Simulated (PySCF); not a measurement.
**A ladder of Hamiltonians for Fl(96+) (flerovium, charge +96)**

Occupied: 1s1/2, 2s1/2, 2p1/2, 2p3/2, 3s1/2, 3p1/2, 3p3/2. Hartree-Fock calculated with PySCF 2.14 in an uncontracted even-tempered set (18 s from 21 bohr⁻², ratio 2.3; 17 p from 25 bohr⁻², ratio 2.3), Gaussian nucleus throughout. NR is non-relativistic, sf-X2C the spin-free one-electron X2C Hamiltonian, X2C adds the bare one-electron spin-orbit term, X2C-SNSO screens it by Boettger's factors, DC is four-component Dirac-Coulomb, and the Gaunt and Breit terms are added at first order (total energies over the DC spinors, levels after relaxing the spinors in that mean field). QED terms are absent. Levels marked empty are virtual spinors of this ion; the basis has s and p functions only, so 3d, which can lie below the n = 4 levels, is absent.

```
Hamiltonian  E (hartree)
         NR  -29770.2525
     sf-X2C  -35948.3686
        X2C  -36369.7283
   X2C-SNSO  -36350.7801
         DC  -36396.2818
   DC+Gaunt  -36318.7896
   DC+Breit  -36325.5170
```

```
   level (eV)         NR     sf-X2C        X2C   X2C-SNSO         DC   DC+Gaunt   DC+Breit
        1s1/2  -167057.2  -211840.9  -211490.0  -211505.9  -212003.0  -210849.6  -210925.4
        2s1/2   -37856.0   -51320.7   -51214.7   -51219.3   -51320.7   -51160.1   -51175.7
        2p1/2   -37186.6   -40745.7   -50496.0   -50212.9   -50341.4   -50085.3   -50102.4
        2p3/2   -37186.6   -40745.7   -38058.5   -38101.0   -38152.5   -38024.5   -38042.9
        3s1/2   -15773.8   -19909.3   -19879.1   -19880.4   -19905.6   -19864.1   -19869.4
        3p1/2   -15479.2   -16922.2   -19528.5   -19456.1   -19490.7   -19427.2   -19433.1
        3p3/2   -15479.2   -16922.2   -16160.4   -16172.6   -16185.5   -16151.7   -16157.9
4s1/2 (empty)    -8450.9   -10131.0   -10122.9   -10123.2   -10132.3   -10116.1   -10118.5
4p1/2 (empty)    -8330.1    -8989.4    -9982.0    -9955.0    -9968.1    -9944.1    -9946.8
4p3/2 (empty)    -8330.1    -8989.4    -8692.9    -8697.7    -8702.3    -8689.3    -8692.0
```

Problem. How large are the two-electron picture-change error of X2C and the Breit correction in the total energy?

Solution. X2C-1e lies 26.5535 hartree above Dirac-Coulomb; Gaunt adds 77.4922 and the full Breit term 70.7647 hartree.

```tsv
interval (eV)	X2C	X2C-SNSO	DC	DC+Gaunt	DC+Breit
2p3/2 − 2p1/2	12440	12110	12190	12060	12060
3p3/2 − 3p1/2	3368	3284	3305	3275	3275
4p3/2 − 4p1/2	1289	1257	1266	1255	1255
```

Weight of the small component: 1s1/2 0.216, 2s1/2 0.0540, 2p1/2 0.0547, 2p3/2 0.0411, 3s1/2 0.0206, 3p1/2 0.0206, 3p3/2 0.0169, 4s1/2 0.0103, 4p1/2 0.0103, 4p3/2 0.00880.

The whole ladder took 160 s of wall time on 1 thread of Neoverse-V1 (shared host), launched as `OMP_NUM_THREADS=1 python relrun3.py TASK.json OUT` (a driver that calls PySCF for each Hamiltonian).

Dirac-Coulomb iterations, started from the X2C spinors:

```
with_ssss True, with_gaunt False, with_breit False
light speed = 137.03599967994
init E= -35834.2579388034
cycle= 1 E= -36396.2456875198  delta_E= -562  |g|= 17.2  |ddm|= 0.398
cycle= 2 E= -36396.2817219719  delta_E= -0.036  |g|= 0.281  |ddm|= 0.0253
cycle= 3 E= -36396.281754589  delta_E= -3.26e-05  |g|= 0.00634  |ddm|= 0.00123
cycle= 4 E= -36396.2817546114  delta_E= -2.24e-08  |g|= 6.43e-05  |ddm|= 2.87e-05
```
